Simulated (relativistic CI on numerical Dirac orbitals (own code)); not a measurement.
## Radial parameters of Bh LVII

Calculated at this level of theory: Dirac-Coulomb-Breit CI, orbitals from a KLI potential per configuration, model QED, unscaled Slater integrals (own radial code, finite nucleus).

Slater integrals F^k, G^k are unscaled and averaged over j, outside the closed core [Ar] 3d10 4p6 4d10; ζ comes from projecting the Hamiltonian with its Breit term on Σ l·s of the shell.

- 4s2 4f5: F^2(4f,4f) = 439780, F^4(4f,4f) = 288870, F^6(4f,4f) = 211990, ζ(4f) = 77787 cm⁻¹; <r>(4f) = 0.2427, <r^2>(4f) = 0.06678 (bohr units).
- 4s2 4f4 5s: F^2(4f,4f) = 442100, F^4(4f,4f) = 290480, F^6(4f,4f) = 213210, ζ(4f) = 78756, G^3(4f,5s) = 59574 cm⁻¹; <r>(4f) = 0.2416, <r^2>(4f) = 0.06616, <r>(5s) = 0.4242, <r^2>(5s) = 0.2014 (bohr units).
- 4s2 4f4 5p: F^2(4f,4f) = 442330, F^4(4f,4f) = 290640, F^6(4f,4f) = 213330, ζ(4f) = 78864, F^2(4f,5p) = 180920, G^2(4f,5p) = 50725, G^4(4f,5p) = 49559, ζ(5p) = 1.3507e+06 cm⁻¹; <r>(4f) = 0.2415, <r^2>(4f) = 0.06611, <r>(5p) = 0.4553, <r^2>(5p) = 0.2334 (bohr units).

Averages of the first 8 configurations, taken without configuration mixing, which lowers the lowest level and can move excited configurations by several eV; other configurations of the list can lie among them:

```json
{"Configuration": "4s2 4f5", "Parity": "odd", "States": "2002", "Average energy above the lowest level (eV)": "108.2"}
{"Configuration": "4s2 4f4 5s", "Parity": "even", "States": "2002", "Average energy above the lowest level (eV)": "703.5"}
{"Configuration": "4s2 4f4 5p", "Parity": "odd", "States": "6006", "Average energy above the lowest level (eV)": "975.0"}
{"Configuration": "4s2 4f3 5s2", "Parity": "odd", "States": "364", "Average energy above the lowest level (eV)": "1317.5"}
{"Configuration": "4s 4f6", "Parity": "even", "States": "6006", "Average energy above the lowest level (eV)": "1840.0"}
{"Configuration": "4s2 4f3 5s 5p", "Parity": "even", "States": "4368", "Average energy above the lowest level (eV)": "1584.4"}
{"Configuration": "4s2 4f3 5p2", "Parity": "odd", "States": "5460", "Average energy above the lowest level (eV)": "1861.1"}
{"Configuration": "4s2 4f4 6s", "Parity": "even", "States": "2002", "Average energy above the lowest level (eV)": "1705.4"}
```

The calculation behind this took 1 s on one thread (processor not recorded).
